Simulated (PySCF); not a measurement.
**Diatomic cations of Sr with the halogens**

r²SCAN with double-zeta basis sets in PySCF, for the lowest determinant that a PBE0 search found; no spin–orbit coupling. De refers to high-spin ground-configuration atoms (the charge goes to the atom of lower measured ionisation energy or higher electron affinity, which is not always the lowest computed limit). A positive dipole points towards Sr; it is taken about the centre of mass and depends on that origin.

| M | basis | charged atom | state (unpaired electrons) | Re (Å) | ωe (cm⁻¹) | De (eV) | μ (D) |
| --- | --- | --- | --- | --- | --- | --- | --- |
| F | def2-SVP | Sr+ | singlet (closed shell) | 2.037 | 599 | 5.79 | 7.42 |
| Cl | def2-SVP | Sr+ | singlet (closed shell) | 2.508 | 369 | 4.53 | 9.47 |
| Br | def2-SVP | Sr+ | singlet (closed shell) | 2.657 | 263 | 4.01 | 11.79 |
| At | def2-SVP | Sr+ | singlet (closed shell) | 2.952 | 188 | n/a | 14.68 |

The shortest bond is that of SrF⁺ (2.037 Å), the longest that of SrAt⁺ (2.952 Å).

Down a group the atoms grow and get heavier, so bonds lengthen and wavenumbers fall; this series shows no clear exception.

Spin–orbit coupling is left out, which matters for elements this heavy, above all for dissociation energies. For an ion De counts to the pair picked by the measured ionisation energies or electron affinities, which need not be the lowest pair at this level.
